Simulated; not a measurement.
CuBr2(NCMe)2 (C₄H₆Br₂CuN₂), relaxed as a doublet with UKS PBE-D4/def2-SVP, starting from the GFN2-xTB geometry. Force threshold 0.03 eV/Å.

Start:

```tsv
atom	x (Å)	y (Å)	z (Å)
Cu1	0.024	-0.216	-0.078
Br2	-0.121	0.520	2.074
N3	2.038	-0.770	-0.140
C4	3.040	-0.253	0.079
C5	4.273	0.399	0.358
H6	4.091	1.470	0.450
H7	4.980	0.218	-0.452
H8	4.680	0.020	1.295
Br9	-0.061	1.338	-1.741
N10	-1.846	-1.116	-0.310
C11	-2.937	-0.759	-0.308
C12	-4.285	-0.304	-0.308
H13	-4.956	-1.117	-0.583
H14	-4.382	0.511	-1.025
H15	-4.538	0.060	0.689
```

```tsv
step	energy (eV)	largest force component (eV/Å)	SCF passes
1	-191895.8776	2.520	27
2	-191896.0958	0.411	33
3	-191896.1492	0.164	34
4	-191896.1747	0.170	26
5	-191896.1873	0.301	25
6	-191896.1937	0.177	24
7	-191896.2042	0.436	30
8	-191896.2100	0.368	24
9	-191896.2177	0.203	25
10	-191896.2274	0.360	29
11	-191896.2326	0.148	29
12	-191896.2356	0.105	24
13	-191896.2391	0.165	25
14	-191896.2420	0.218	28
15	-191896.2441	0.357	35
16	-191896.2484	0.250	33
17	-191896.2555	0.195	32
18	-191896.2586	0.196	32
19	-191896.2640	0.155	25
20	-191896.2693	0.170	24
21	-191896.2730	0.086	24
22	-191896.2740	0.060	25
23	-191896.2750	0.040	26
24	-191896.2754	0.028	26
25	-191896.2759	0.060	24
26	-191896.2764	0.020	26
27	-191896.2767	0.021	25
28	-191896.2767	0.076	24
29	-191896.2771	0.018	19
```

Force components are those of the run's own axes.

End:

```xyz
15

Cu   -0.118    1.266    0.179
Br    0.716    2.742    1.810
N     1.564    0.127    0.046
C     2.699   -0.132    0.141
C     4.119   -0.392    0.297
H     4.587    0.452    0.845
H     4.607   -0.491   -0.694
H     4.280   -1.326    0.872
Br   -1.214    2.882   -1.135
N    -1.575   -0.146    0.024
C    -2.643   -0.567   -0.191
C    -3.989   -1.019   -0.489
H    -3.966   -1.946   -1.096
H    -4.520   -0.229   -1.058
H    -4.546   -1.220    0.448
```

By distances, no bond broke or formed. The bond that changes most is Cu1–Br9, from 2.28 to 2.35 Å (atoms count from 1).

The force fell under the threshold at step 24, but the optimiser went on. No frequencies were taken in this run, so the end may be a saddle point.

Hardware: 4 threads of Arm Neoverse V2 on a shared host. Wall time 1.9 min.
